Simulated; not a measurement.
Reactions of C₃H₇NSi, SMILES `C[SiH2]C1C=N1`.

Calculated with an electronic-structure code (gas phase, PBE0-D4/def2-TZVP geometries, no zero-point term in ΔE). CCSD(T)/CBS is the MP2 limit (def2-TZVPP, def2-QZVPP) plus CCSD(T) − MP2 in def2-TZVPP, frozen cores. This one scheme is used for every species. Functionals use def2-TZVPP. Triplets are unrestricted, without spin–orbit coupling. def2 core potentials past Kr. For Sn outer-core shells are correlated without core-valence functions, which leaves a few kJ/mol of doubt a bond. One conformer a species, not always the lowest.

| reaction | CCSD(T)/CBS(def2) (kJ/mol) |
| --- | --- |
| `C[SiH2]C1C=N1` + `N=C[SiH3]` → `[SiH3]C1C=N1` + `CC(=N)[SiH3]` | 20 |
| `C[SiH2]C1C=N1` → `CC([SiH3])=C=N` | -67 |
| `C[SiH2]C1C=N1` + `[NH2][SnH3]` → `C[SiH2][NH][SnH3]` + `C1=NC1` | -71 |
| `C[SiH2]C1C=N1` + H₂ → `[SiH3]C1C=N1` + CH₄ | -23 |
| `C[SiH2]C1C=N1` + `BN[SiH3]` → `BN([SiH3])[SiH2]C` + `C1=NC1` | ? |
| `C[SiH2]C1C=N1` → `C#C[SiH2]CN` | ? |
| `C[SiH2]C1C=N1` → `CC1C=N1` + `[SiH2]` | 259 |
| `C[SiH2]C1C=N1` → `[SiH3]C1C=N1` + `[CH2]` (triplet) | 480 |
| `C[SiH2]C1C=N1` + H–F → `FC1C=N1` + `C[SiH3]` | ? |
| `C[SiH2]C1C=N1` → `C1=NC1` + `C[SiH]` | 229 |

Question: Fill in the missing values. (Estimate.)

Answer: the program gave: `C[SiH2]C1C=N1` + `BN[SiH3]` → `BN([SiH3])[SiH2]C` + `C1=NC1`: -54.5 kJ/mol; `C[SiH2]C1C=N1` → `C#C[SiH2]CN`: -38.1 kJ/mol; `C[SiH2]C1C=N1` + H–F → `FC1C=N1` + `C[SiH3]`: +55.7 kJ/mol.

Largest T1 diagnostic: 0.014, for `[SiH2]`.

Wall-clock times of runs on species here: PBE0-D4/def2-TZVP vibrational analysis (18 runs), 0.15 s to 3.3 min each. They ran on 2 to 4 threads of various AMD EPYC and Arm Neoverse processors (where recorded), plus one NVIDIA H100 GPU for one of the runs. Some shared hosts and GPUs; development build.
